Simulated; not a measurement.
A first, cheap relaxation of CH₆FGeNO, SMILES `N[CH2][GeH]([OH])[F]`.

```yaml
crystal:
  periodic: [false, false, false]
  atoms:
    - {symbol: N, position_ang: [-0.511200, 1.392400, 1.038900]}
    - {symbol: C, position_ang: [-0.775400, 0.506600, -0.076800]}
    - {symbol: Ge, position_ang: [0.617800, -0.819300, -0.115600]}
    - {symbol: O, position_ang: [0.450900, -1.946800, -1.459100]}
    - {symbol: F, position_ang: [0.654500, -1.712300, 1.397700]}
    - {symbol: H, position_ang: [0.291200, 2.021900, 0.810500]}
    - {symbol: H, position_ang: [-1.339500, 2.104700, 1.045200]}
    - {symbol: H, position_ang: [-1.704400, 0.004400, 0.050200]}
    - {symbol: H, position_ang: [-0.778100, 1.073300, -1.001700]}
    - {symbol: H, position_ang: [2.017800, -0.109600, -0.266000]}
    - {symbol: H, position_ang: [1.141900, -2.572400, -1.402500]}
basis:
  gaussian: {orbitals: def2-SVP}
hamiltonian: {xc: pbe, dispersion: d4}
relax: {f_tol: 0.03, max_steps: 200}
```

```sh
$ dft run in.yaml --threads 4 --pin off --events-out ev --progress --plain --max-ram 10444MiB
```

It prints (some lines left out):

```
Functional definition: PBE
mean field -63878.50613038 eV, -2347.4918018848 hartree, gradient 2.9e-5 eV, S^2 0.000000; 0 other end points of the search recorded, 0 dependent functions left out
relax step   1: F+E_penalty+E_count = -63878.70677578 eV  Δ(F+E_penalty+E_count) = +0.000e0 eV  max|allowed force component| = 2.224e0 eV/Å  Δτ_max = 0.0000 Å  (30 SCF iters, accepted)
mean field -63878.81082383 eV, -2347.5029991626 hartree, gradient 2.5e-5 eV, S^2 0.000000; 0 other end points of the search recorded, 0 dependent functions left out
relax step   2: F+E_penalty+E_count = -63879.01121304 eV  Δ(F+E_penalty+E_count) = -3.044e-1 eV  max|allowed force component| = 8.152e-1 eV/Å  Δτ_max = 0.1405 Å  (29 SCF iters, accepted)
mean field -63878.85059030 eV, -2347.5044605535 hartree, gradient 7.1e-6 eV, S^2 0.000000; 0 other end points of the search recorded, 0 dependent functions left out
relax step   3: F+E_penalty+E_count = -63879.04974321 eV  Δ(F+E_penalty+E_count) = -3.853e-2 eV  max|allowed force component| = 3.398e-1 eV/Å  Δτ_max = 0.0967 Å  (30 SCF iters, accepted)
mean field -63878.86083499 eV, -2347.5048370389 hartree, gradient 1.5e-5 eV, S^2 0.000000; 0 other end points of the search recorded, 0 dependent functions left out
relax step   4: F+E_penalty+E_count = -63879.06017430 eV  Δ(F+E_penalty+E_count) = -1.043e-2 eV  max|allowed force component| = 2.199e-1 eV/Å  Δτ_max = 0.0519 Å  (30 SCF iters, accepted)
mean field -63878.87037421 eV, -2347.5051875988 hartree, gradient 2.5e-5 eV, S^2 0.000000; 0 other end points of the search recorded, 0 dependent functions left out
relax step   5: F+E_penalty+E_count = -63879.06949420 eV  Δ(F+E_penalty+E_count) = -9.320e-3 eV  max|allowed force component| = 1.989e-1 eV/Å  Δτ_max = 0.1340 Å  (29 SCF iters, accepted)
mean field -63878.87506242 eV, -2347.5053598874 hartree, gradient 1.1e-5 eV, S^2 0.000000; 0 other end points of the search recorded, 0 dependent functions left out
relax step   6: F+E_penalty+E_count = -63879.07402727 eV  Δ(F+E_penalty+E_count) = -4.533e-3 eV  max|allowed force component| = 1.443e-1 eV/Å  Δτ_max = 0.0773 Å  (30 SCF iters, accepted)
mean field -63878.87898013 eV, -2347.5055038604 hartree, gradient 1.1e-5 eV, S^2 0.000000; 0 other end points of the search recorded, 0 dependent functions left out
relax step   7: F+E_penalty+E_count = -63879.07764963 eV  Δ(F+E_penalty+E_count) = -3.622e-3 eV  max|allowed force component| = 1.190e-1 eV/Å  Δτ_max = 0.0732 Å  (30 SCF iters, accepted)
mean field -63878.88070293 eV, -2347.5055671722 hartree, gradient 1.7e-5 eV, S^2 0.000000; 0 other end points of the search recorded, 0 dependent functions left out
relax step   8: F+E_penalty+E_count = -63879.07933809 eV  Δ(F+E_penalty+E_count) = -1.688e-3 eV  max|allowed force component| = 1.017e-1 eV/Å  Δτ_max = 0.0523 Å  (29 SCF iters, accepted)
mean field -63878.88165531 eV, -2347.5056021714 hartree, gradient 1.5e-5 eV, S^2 0.000000; 0 other end points of the search recorded, 0 dependent functions left out
relax step   9: F+E_penalty+E_count = -63879.08022131 eV  Δ(F+E_penalty+E_count) = -8.832e-4 eV  max|allowed force component| = 4.933e-2 eV/Å  Δτ_max = 0.0435 Å  (29 SCF iters, accepted)
mean field -63878.88202864 eV, -2347.5056158913 hartree, gradient 1.6e-5 eV, S^2 0.000000; 0 other end points of the search recorded, 0 dependent functions left out
relax step  10: F+E_penalty+E_count = -63879.08053042 eV  Δ(F+E_penalty+E_count) = -3.091e-4 eV  max|allowed force component| = 1.886e-2 eV/Å  Δτ_max = 0.0291 Å  (30 SCF iters, accepted)
mean field -63878.88202864 eV, -2347.5056158913 hartree, gradient 2.4e-5 eV, S^2 0.000000; 1 other end points of the search recorded, 0 dependent functions left out
Total energy: -63879.08056687 eV, -2347.5129120367 hartree
Atom 0 at    -0.397398     1.624026     0.841616 Å, force     0.006493     0.006092    -0.018864 eV/Å
Atom 1 at    -0.798297     0.476104     0.032580 Å, force    -0.002999     0.013987     0.009276 eV/Å
Atom 2 at     0.669331    -0.826043    -0.009757 Å, force     0.006695    -0.014527     0.003743 eV/Å
Atom 3 at     0.587513    -1.649019    -1.600699 Å, force     0.000495     0.006462     0.012990 eV/Å
Atom 4 at     0.391283    -2.073794     1.211123 Å, force    -0.001925     0.007082    -0.008822 eV/Å
Atom 5 at     0.261920     2.218721     0.323952 Å, force    -0.009510    -0.013417     0.009187 eV/Å
Atom 6 at    -1.206745     2.220230     1.055094 Å, force    -0.000341    -0.010039    -0.003085 eV/Å
Atom 7 at    -1.627379    -0.063614     0.537118 Å, force     0.004459     0.005446    -0.003652 eV/Å
Atom 8 at    -1.132396     0.673038    -1.016738 Å, force     0.000231    -0.002798     0.005360 eV/Å
Atom 9 at     2.090043    -0.273910     0.300724 Å, force    -0.002148     0.000639    -0.003012 eV/Å
Atom 10 at     1.227625    -2.382840    -1.654213 Å, force    -0.001450     0.001074    -0.003123 eV/Å
Dipole moment:     0.009402     0.447166    -0.265917 e Å
```

Run time 16 s (4 threads of an Arm Neoverse V1 on a shared host); peak host memory 0.19 GiB.
